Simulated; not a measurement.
Question: All-electron atom: Am I in [Rn] 5f7 7s2. Method: non-relativistic Kohn-Sham, LDA (Slater exchange, Perdew-Wang correlation), spin-polarised, spherical densities, point nucleus; open shells are filled with parallel spins first (spin-orbit coupling, left out, can overturn this in heavy ions); relativity is left out, which matters for an element this heavy; computed with a radial shooting solver on a logarithmic mesh with Libxc functionals. Some entries of the table are withheld. Estimate them.

orbital  occ.  eigenvalue (eV)  r(max) (bohr)
1s down     1        -107317.8        0.01057
1s up       1        -107317.8        0.01057
2s up       1        -18733.14        0.05715
2s down     1        -18733.03        0.05715
2p up       3        -18148.67        0.04420
2p down     3        -18148.60        0.04420
3s up       1        -4766.902         0.1542
3s down     1        -4765.898         0.1542
3p up       3        -4478.006         0.1443
3p down     3        -4477.071         0.1443
3d up       5        -3936.474         0.1123
3d down     5        -3935.756         0.1122
4s up       1        -1217.812         0.3350
4s down     1        -1217.251         0.3350
4p up       3        -1082.947         0.3312
4p down     3        -1082.364         0.3313
4d up       5        -830.5907         0.3181
4d down     5        -829.9418         0.3181
4f up       7        -479.5014         0.2677
4f down     7        -478.6126         0.2678
5s up       1        -264.1466         0.6830
5s down     1        -260.5877         0.6817
5p up       3        -210.9012         0.7022
5p down     3        -207.1937         0.7007
5d up       5        -117.2690         0.7503
5d down     5        -113.2874         0.7480
6s up       1         -37.0462          1.467
6s down     1         -34.3185          1.482
6p up       3         -22.4190          1.611
6p down     3         -20.2505          1.638
5f up       7              (1)            (2)
5f down     0              (3)            (4)
7s up       1          -3.4511          3.988
7s down     1          -3.2463          4.120

Answer: 
(1) 5f up eigenvalue (eV): -10.8352
(2) 5f up r(max) (bohr): 0.9131
(3) 5f down eigenvalue (eV): -7.0445
(4) 5f down r(max) (bohr): 0.9121

The run behind this took 0.35 s on one thread (processor not recorded).
